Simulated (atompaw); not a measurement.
# Building the PAW (atompaw) potential for plutonium (PBEsol, non-relativistic).

plutonium, PAW, made with atompaw 4.2.0.5 (PBEsol, non-relativistic). Core [Xe] 4f14 5d10, reference 5f6 6s2 6p6 6d0.5 7s1.5 7p0. Waves: 6s (bound): rc 2.95 bohr; 7s (bound): rc 3.00 bohr; 6p (bound): rc 3.00 bohr; 7p (bound, empty): rc 3.00 bohr; 6d (bound): rc 2.75 bohr; 6d channel at 1.9 Ry: rc 3.00 bohr; 5f (bound): rc 3.00 bohr; 5f channel at 0.35 Ry: rc 3.00 bohr. Local part: bessel scheme, radius 2.95 bohr. Core correction: smooth core density matched at 2.45 bohr. Augmentation charge: besselshape compensation charge, radius 2.90 bohr; PAW radius 3.00 bohr; waves and projectors: custom polynom2 7 10 vanderbiltortho.

Q: Estimate the cutoffs (Ry, on a coarse ladder) from which the occupation-weighted sum of valence levels, in a spherical-Bessel basis at the reference potential, stays within 10 and 1 mRy of its value at 400 Ry.

A: 25 Ry and 55 Ry.

Q: What does a ghost test show?

A: No extra level below or beside the all-electron valence levels (s, p, d, f tested).

Q: Is the overlap operator S = 1 + Σ q|β⟩⟨β| positive definite (Bessel basis up to 400 Ry)?

A: Yes: its lowest eigenvalue is 0.73 (s channel).

Cost: the atompaw run behind this took 8.1 s on one thread (processor not recorded).
